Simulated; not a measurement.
Compare A (`CB[SiH](C)F`) with its isomer B (`BC(F)C[SiH3]`).

Gas-phase electronic energies from the program, PBE0-D4/def2-TZVP geometries. CCSD(T)/CBS adds triple-zeta CCSD(T) − MP2 to the extrapolated MP2 energy (def2 sets, frozen cores). Functionals use def2-TZVPP. Each species was taken in one conformer, which may not be the lowest.

**Question.** Which isomer does CCSD(T)/CBS put lower? Give the gap. (An estimate is asked.)

**Answer.** Computed: A, by 254.7 kJ/mol.

**Question.** Give E(B) − E(A) in kJ/mol with PBE-D4, PBE0-D4, r2SCAN-D4, MP2/def2-TZVPP, B2PLYP, HF/def2-TZVPP, CCSD/def2-TZVPP. (Best estimate.)

**Answer.** Computed: PBE-D4 245.0, PBE0-D4 249.8, r2SCAN-D4 253.0, MP2/def2-TZVPP 254.4, B2PLYP 253.1, HF/def2-TZVPP 254.7, CCSD/def2-TZVPP 251.7. None reverses the order clearly.

Largest T1 diagnostic: 0.012.

From PBE to PBE0 (25 % exact exchange), in def2-TZVPP and without D4, E(B) − E(A) moves by +4.4 kJ/mol.

Wall times of runs on species here (13 atoms): PBE-D4/def2-TZVPP single point (2 runs), 2.8 to 4.8 s each; PBE0-D4/def2-TZVP vibrational analysis, 5.4 min. They ran on 4 threads of Arm Neoverse V1 (where recorded). Some hosts were shared, and the program was a development build.
